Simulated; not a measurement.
Results of a calculation; reference values are marked as such.
Species: Rn56+. Configuration: [Ar] 3d10 4s2 (the NIST ground configuration).

Level of theory: scalar-relativistic Kohn-Sham, SCAN, spin-polarised, spherical densities, finite nucleus; meta-GGA in the generalised Kohn-Sham scheme; Fermi nuclear charge, rms radius 5.6915 fm (a radial shooting solver on a logarithmic mesh with Libxc functionals).

Energy parts (hartree):
| part | energy |
|---|---|
| total | -21033.5154 |
| kinetic | 24435.3162 |
| electron-nucleus | -48700.4390 |
| Hartree | 3526.4364 |
| exchange-correlation | -294.8291 |

Orbitals (lengths in bohr, moments of r in powers of bohr; r(max) is where P^2 peaks):
| orbital | occ. | eigenvalue (hartree) | <r^2> | r(max) | <r> |
|---|---|---|---|---|---|
| 1s | 2 | -3746.340 | 0.0003152 | 0.009125 | 0.01504 |
| 2s | 2 | -779.7799 | 0.004728 | 0.05333 | 0.06310 |
| 2p | 6 | -679.4585 | 0.004094 | 0.04483 | 0.05783 |
| 3s | 2 | -274.9206 | 0.02927 | 0.1492 | 0.1600 |
| 3p | 6 | -246.0956 | 0.03031 | 0.1498 | 0.1618 |
| 3d | 10 | -219.6191 | 0.02477 | 0.1217 | 0.1460 |
| 4s | 2 | -135.4533 | 0.1120 | 0.3131 | 0.3156 |

The highest occupied level is 4s at -3685.9 eV. The electron density at the nucleus is 4.102e+06 e/bohr^3 (large components only). For comparison, the ionisation energy in NIST's Atomic Spectra Database is 3699 eV (theoretical). In exact Kohn-Sham theory the highest level is minus the ionisation energy, but local and semilocal functionals leave it too shallow, through self-interaction and a potential that decays too fast; potentials with the right tail come closer. The density falls to 0.001 e/bohr^3 at r = 0.76 bohr. Summed over all electrons, <r^2> = 0.7467 bohr^2, which gives a Langevin (diamagnetic) susceptibility term of -0.591 x 10^-6 cm^3/mol.

Beside tabulated values, note that scalar-relativistic runs lack spin-orbit coupling.

Run time: the calculation behind this took 1.6 s on one thread (processor not recorded).
